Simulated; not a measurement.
Reactions of C₄H₁₁GaO (`C[C](C)([GaH2])CO`).

Gas-phase electronic energies from the program, PBE0-D4/def2-TZVP geometries. CBS: MP2 limit from def2 TZ/QZ plus the TZ coupled-cluster correction, frozen cores. This one scheme is used for every species. DFT in def2-TZVPP. B3LYP here is the variant with VWN-RPA as its local correlation; programs differ in this. For Ga, Se outer-core shells are correlated without core-valence functions, which leaves a few kJ/mol of doubt a bond. Scalar relativity is left out up to krypton. Each species was taken in one conformer, which may not be the lowest. Close contacts that the SMILES don't draw, and that count in the energies: O···Ga 2.22 Å in `C[C](C)([GaH2])CO`; Ga···O 2.20 Å in `O[Si](O)(O)[O][GaH2]`.

```csv
reaction,CCSD(T)/CBS(def2) (kJ/mol)
`C[C](C)([GaH2])CO` + H₂Se → `[GaH2][SeH]` + `CC(C)CO`,-113
`C[C](C)([GaH2])CO` + `C[SiH2][SiH2][AlH2]` → `[AlH2][SiH2][SiH2][GaH2]` + `CC(C)(C)CO`,?
`C[C](C)([GaH2])CO` + `CCO` → `CC[O][GaH2]` + `CC(C)CO`,-58
`C[C](C)([GaH2])CO` + `CO[SiH](C)O` → `CO[SiH](O)[GaH2]` + `CC(C)(C)CO`,?
`C[C](C)([GaH2])CO` + `CCl` → `[Cl][GaH2]` + `CC(C)(C)CO`,-159
`C[C](C)([GaH2])CO` + `CO[Si](O)(O)O` → `O[Si](O)(O)[O][GaH2]` + `CC(C)(C)CO`,-166
`C[C](C)([GaH2])CO` + `CC[SiH3]` → `[SiH3][CH2][GaH2]` + `CC(C)(C)CO`,-18
`C[C](C)([GaH2])CO` + H₂S → `OCS` + `C[CH](C)[GaH2]`,59
`C[C](C)([GaH2])CO` + `BN` → `B[NH][GaH2]` + `CC(C)CO`,-38
`C[C](C)([GaH2])CO` + `N[SiH2]S` → `OCN[SiH2]S` + `C[CH](C)[GaH2]`,?
```

Fill in the missing values. (Estimate.)

The program gave: `C[C](C)([GaH2])CO` + `C[SiH2][SiH2][AlH2]` → `[AlH2][SiH2][SiH2][GaH2]` + `CC(C)(C)CO`: +6.5 kJ/mol; `C[C](C)([GaH2])CO` + `CO[SiH](C)O` → `CO[SiH](O)[GaH2]` + `CC(C)(C)CO`: +47.2 kJ/mol; `C[C](C)([GaH2])CO` + `N[SiH2]S` → `OCN[SiH2]S` + `C[CH](C)[GaH2]`: +44.5 kJ/mol.

Largest T1 diagnostic: 0.014, for `CC[O][GaH2]`.

Wall-clock times of runs on species here (3 to 18 atoms): PBE0-D4/def2-TZVPP single point (24 runs), 0.25 to 14 s each on 2 to 4 threads, plus one NVIDIA H100 GPU for 5 of the runs; PBE0-D4/def2-TZVP vibrational analysis (18 runs), 2.9 s to 3.9 min each on 2 to 4 threads, plus one NVIDIA H100 GPU for 2 of the runs. They ran on various AMD EPYC, Arm Neoverse and Intel Xeon processors (where recorded). Some hosts and some GPUs were shared with other jobs. The program was a development build.
